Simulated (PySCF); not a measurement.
## Finite-field polarisability of Si⁻ (silicon, charge -1)

[Ne] 3s2 3p3, high-spin 4S determinant. Calculation: PySCF 2.14, in def2-TZVPPD (6s5p4d1f, 48 functions); no relativity, point nucleus. Frozen: [Ne]. Energy changes in a uniform field (μhartree):

| axis | F (au) | HF | MP2 | CCSD | CCSD(T) |
| --- | --- | --- | --- | --- | --- |
| x | 0.0016 | -103.763 | -99.378 | -100.083 | -99.999 |
| x | 0.0032 | -415.000 | -397.423 | -400.244 | -399.901 |

Derive α along x at CCSD(T) from the two fields.

With ΔE = −αF²/2 − γF⁴/24, α = −(16 ΔE(F) − ΔE(2F))/(6F²) = 78.13 bohr³.

And the mean polarisability at each level?

HF 81.07, MP2 77.64, CCSD 78.20, CCSD(T) 78.13 bohr³.

The polarisability of an anion needs two sets of diffuse s and p functions; this basis lacks them, so these values show the method and not the converged property.
